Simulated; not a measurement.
Results of a calculation; reference values are marked as such.
Species: Fr+. Configuration: [Rn]. Code: a radial shooting solver on a logarithmic mesh with Libxc functionals. Model: scalar-relativistic Kohn-Sham, Slater X-alpha with alpha = 0.967, spin-polarised, spherical densities, point nucleus.

Normalised radial functions P(r) = r R(r), r in bohr:

```
   r/bohr * 5p, o 5d, + 6s (the largest magnitude, 1.3, reaches the edge; | marks zero, & curves that meet)
0.0009005                             &+
  0.00104                             &+
 0.001211                             &+
 0.001409                             &+
 0.001628                             &+
 0.001895                             & +
 0.002206                             & +
 0.002548                             & +
 0.002966                             & +
 0.003425                             o*+
 0.003988                             o*+
 0.004642                             o*+
 0.005361                             o*+
 0.006241                             o &
 0.007266                             o &
 0.008391                             o &
 0.009769                             o +*
  0.01128                             o +*
  0.01313                             o+  *
  0.01529                             &    *
  0.01766                             +o    *
  0.02056                            +|o    *
  0.02374                           + |o     *
  0.02764                          +  | o     *
  0.03217                          +  | o     *
  0.03716                          +  |  o   *
  0.04326                          +  |   o *
  0.05036                          +  |   *o
  0.05816                           + | *    o
  0.06771                            *+       o
  0.07819                        *    | +      o
  0.09103                     *       |  +     o
    0.106                   *         |    +  o
   0.1224                  *          |    + o
   0.1425                    *        |   &
   0.1659                         *   o+
   0.1916                         o + | *
    0.223                    o   +    |        *
   0.2575                 o    +      |             *
   0.2998                o      +     |              *
    0.349                  o      +   |            *
   0.4031                      o      |+    *
   0.4693                        *    o     +
    0.542              *              |       o +
   0.6309      *                      |         +     o
   0.7345  *                          |      +             o
   0.8483   *                         |+                      o
   0.9875       *               +     |                      o
     1.15             *  +            |                   o
    1.328            +     *          |               o
    1.546          +            *     |          o
    1.785           +              *  |      o
    2.078              +             *|   o
    2.419                  +          * o
    2.794                      +      *o
    3.252                         +   &
    3.786                           + &
    4.373                            +&
    5.091                             &
    5.879                             &
    6.844                             &
```

5p: eigenvalue -158.08 eV, 3 radial nodes at r = 0.0640, 0.183, 0.439 bohr, <r> = 0.836 bohr, 90 % of the charge inside 1.19 bohr. 5d: eigenvalue -70.212 eV, 2 radial nodes at r = 0.167, 0.465 bohr, <r> = 1.01 bohr, 90 % of the charge inside 1.48 bohr. 6s: eigenvalue -37.608 eV, 5 radial nodes at r = 0.0169, 0.0687, 0.177, 0.392, 0.870 bohr, <r> = 1.71 bohr, 90 % of the charge inside 2.45 bohr.

The calculation behind this took 0.28 s of wall time on one thread (processor not recorded).
